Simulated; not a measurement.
The numbers below are computed, except where a source is named.
Dynamic dipole polarisability and lines of the einsteinium ion Es19+, [Hg]. Code: a radial shooting solver on a logarithmic mesh with Libxc functionals. Model: scalar-relativistic Kohn-Sham, exchange-only LDA, spin-polarised, spherical densities, finite nucleus; Fermi nuclear charge, rms radius of each element as measured or else 0.836 A^(1/3) + 0.57 fm. Time-dependent linear response with the Hartree and adiabatic exchange-only LDA kernel, continuum included through the Sternheimer equations, no spin-orbit coupling, so fine structure and intercombination lines are absent. Lines are the poles of the dipole polarisability below minus the highest occupied eigenvalue, found on a grid refined at the orbital gaps; the lowest seven at most are given, and weak or close lines can be missed. The first line takes the name of the lowest orbital gap if no other gap lies below it; otherwise a line is named after a gap within 0.6 % of it, if that gap stands alone.

| photon energy (eV) | alpha (bohr^3) |
|---|---|
| 0 | 0.7374 |
| 19.374 | 0.7857 |
| 58.121 | 4.653 |
| 96.869 | 0.2094 |
| 135.62 | 0.6713 |

Lines (eV, oscillator strength): 61.028 (20.32 nm, 6s-6p), f = 2.00; 174.14 (7.120 nm, unassigned), f = 6.70; 181.27 (6.840 nm, unassigned), f = 4.64; 188.52 (6.577 nm, unassigned), f = 2.06. Higher lines, where found, are left out when the end of the mesh affects them. Those listed give 96 % of the static polarisability (sum of f/w^2). Orbital energy gaps for comparison: 6s-6p 56.515 eV; 5d-5f 146.38 eV; 5d-6p 178.25 eV; 6s-7p 186.36 eV; 6s-8p 252.22 eV.

Cost: the run behind this needed 21 s on one thread (processor not recorded).
